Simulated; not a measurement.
A set of 12 reactions (group exchange), with CCSD(T)/CBS values in kJ/mol:

```csv
reaction,ΔE
`O=C(O)C(=O)O` + `CC` → `CCC(=O)O` + `O=CO`,-34.1
`C[SiH](O)C(N)=O` + `O[SiH3]` → `C[SiH](O)[SiH2]O` + `NC=O`,11.4
`C=[N][Al]([SiH3])[SiH3]` + `[O]1[AlH][SiH2]1` → `[SiH3][SiH]1[O][AlH]1` + `C=[N][AlH][SiH3]`,7.0
`[SiH3]C[SiH2][SeH]` + `C#CCOC` → `C#C[SiH2]C[SiH3]` + `COC[SeH]`,35.1
`CCC#CCCC` + `CCC` → `CCCC#CCCCC` + CH₄,-11.9
`[TeH]C1[O][AlH][SiH2]1` + `C=C=O` → `O=C=C[TeH]` + `C1[O][AlH][SiH2]1`,2.6
`BB(C)Cl` + CH₄ → `BB(C)C` + HCl,101.7
`B[SiH2][CH2][GeH3]` + `CC(F)Br` → `C[CH]([GeH3])Br` + `B[SiH2]CF`,50.2
`[OH][Al]([F])[O][SiH3]` + CH₄ → `[CH3][Al]([OH])[F]` + `O[SiH3]`,153.0
`CCC#CCCC` + `NCCN` → `CCC(N)CN` + `CC#CCC`,-10.4
`[SiH3]C1=CC1` + `CO[CH2][AlH][OH]` → `CO[CH2][AlH][SiH3]` + `OC1=CC1`,230.8
`FCOC[SiH3]` + `C/C=C/CCC` → `C/C=C\C[SiH3]` + `CCCOCF`,-23.5
```

Computed with an electronic-structure code on PBE0-D4/def2-TZVP structures; ΔE is electronic, products minus reactants. CBS: MP2 limit from def2 TZ/QZ plus the TZ coupled-cluster correction, frozen cores. This one scheme is used for every species. Double bonds are as drawn, so ΔE can hold a change between cis and trans. DFT in def2-TZVPP. B3LYP here is the variant with VWN-RPA as its local correlation; programs differ in this. Elements past krypton have def2 core potentials. For Br, Ge, Se, Te outer-core shells are correlated without core-valence functions, which leaves a few kJ/mol of doubt a bond. Scalar relativity is left out up to krypton. One conformer a species, not always the lowest.

Give the mean, mean absolute and largest difference (level minus CCSD(T)/CBS, kJ/mol) for: r2SCAN-D4, PBE0-D4, B3LYP-D4, ωB97X-V, r2SCAN, PBE0, B3LYP, SCS-MP2/def2-TZVPP, CCSD/def2-TZVPP, CCSD(T)/def2-TZVPP, HF/def2-QZVPP, SCS-MP2/def2-QZVPP, HF/CBS(def2), CCSD/CBS(def2). (Estimate.)

Computed: 
| level | mean | mean absolute | largest |
| --- | --- | --- | --- |
| r2SCAN-D4 | -0.6 | 3.8 | -16.1 |
| PBE0-D4 | -3.4 | 6.4 | -33.0 |
| B3LYP-D4 | -0.6 | 2.6 | -10.9 |
| ωB97X-V | -1.7 | 3.4 | -15.4 |
| r2SCAN | -0.5 | 4.2 | -16.0 |
| PBE0 | -3.3 | 7.4 | -32.9 |
| B3LYP | -0.6 | 4.2 | -11.1 |
| SCS-MP2/def2-TZVPP | 1.8 | 3.6 | 10.2 |
| CCSD/def2-TZVPP | -0.1 | 2.1 | -6.7 |
| CCSD(T)/def2-TZVPP | -0.4 | 1.9 | -5.2 |
| HF/def2-QZVPP | 2.8 | 6.7 | 20.6 |
| SCS-MP2/def2-QZVPP | 2.1 | 3.5 | 13.9 |
| HF/CBS(def2) | 2.9 | 6.7 | 20.8 |
| CCSD/CBS(def2) | 0.2 | 1.5 | 2.7 |

The largest T1 diagnostic in the set is 0.016, for `C=C=O` (customary mark 0.02).

CCSD(T)/CBS is a level of theory with its own doubt, and the functionals carry their triple-zeta basis error, so these figures describe this set and don't rank the functionals.

Wall-clock times of runs on species here (2 to 25 atoms): PBE0-D4/def2-TZVPP single point (44 runs), 0.2 to 7 s each on 2 to 4 threads, plus one NVIDIA H100 GPU for 6 of the runs; B3LYP-D4/def2-TZVPP single point (44 runs), 0.25 to 10 s each on 2 to 4 threads, plus one NVIDIA H100 GPU for 6 of the runs; wB97X-V/def2-TZVPP single point (44 runs), 0.6 to 15 s each on 2 to 4 threads, plus one NVIDIA H100 GPU for 6 of the runs; PBE0-D4/def2-TZVP relaxation (44 runs), 0.65 s to 7.6 min each on 2 to 4 threads, plus one NVIDIA H100 GPU for 7 of the runs; CCSD(T)/def2-QZVPP single point (5 runs), 0.95 s to 8 min each on 2 threads; PBE0-D4/def2-TZVP vibrational analysis (29 runs), 1.5 s to 4.7 min each on 2 to 4 threads. They ran on various AMD EPYC, Arm Neoverse and Intel Xeon processors (where recorded). Some hosts and some GPUs were shared with other jobs. The program was a development build.
